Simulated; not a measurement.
Calculated with an electronic-structure code (gas phase, PBE0-D4/def2-TZVP geometries, no zero-point term in ΔE). CCSD(T)/CBS adds triple-zeta CCSD(T) − MP2 to the extrapolated MP2 energy (def2 sets, frozen cores). This one scheme is used for every species. Functionals use def2-TZVPP. B3LYP here is the variant with VWN-RPA as its local correlation; programs differ in this. Open shells (•) are unrestricted, without spin–orbit coupling. For Ge outer-core shells are correlated without core-valence functions, which leaves a few kJ/mol of doubt a bond. Scalar relativity is left out up to krypton.

`N#[C][GeH]([F])[F]` + `[SiH3]`• → `N#[C][Ge]([F])[F]`• + SiH₄  (hydrogen abstraction from a Ge–H bond)

```
             level  ΔE (kcal/mol)  difference from CCSD(T)/CBS
            PBE-D4           -6.7                         -4.1
         r2SCAN-D4           -4.9                         -2.3
            B2PLYP           -5.3                         -2.7
             B3LYP           -6.7                         -4.1
RPA@PBE/def2-TZVPP           -3.1                         -0.5
       HF/def2-SVP           -0.9                          1.7
     HF/def2-TZVPP           -2.4                          0.2
     HF/def2-QZVPP           -2.6                          0.0
    MP2/def2-QZVPP           -2.7                         -0.1
      HF/CBS(def2)           -2.6                          0.0
       CCSD(T)/CBS           -2.6                            0
```

Largest T1 diagnostic among the species: 0.015.

From PBE to PBE0 (25 % exact exchange), in def2-TZVPP and without D4, ΔE moves by +2.3 kcal/mol. At CCSD(T), def2-SVP lies +0.9 kcal/mol from the extrapolated value and def2-TZVPP −0.1 kcal/mol. Leaving LDA and LC-ωPBE aside and taking each functional with its dispersion term where it has one, the values, not all of them listed here, spread over 5.9 kcal/mol, from BLYP-D4 to PBE-QIDH. LDA lies +1.1 kcal/mol from PBE without D4.

CCSD(T)/CBS has its own doubt, a few kJ/mol and more with outer-core shells, so smaller differences from it don't rank the levels.

Wall-clock times of runs on species here (4 to 6 atoms): PBE-D4/def2-TZVPP single point (4 runs), 0.6 to 4.8 s each; PBE0-D4/def2-TZVPP single point (4 runs), 0.45 to 7 s each; r2SCAN-D4/def2-TZVPP single point (4 runs), 1.2 to 11 s each; CCSD(T)/def2-SVP single point (4 runs), 0.15 to 26 s each; PBE0-D4/def2-TZVP vibrational analysis (3 runs), 9 s to 3 min each; MP2/def2-QZVPP single point, 49 s. They ran on 2 threads of AMD EPYC 7R13 (where recorded). Some hosts were shared, so the times are rough. The program was a development build.
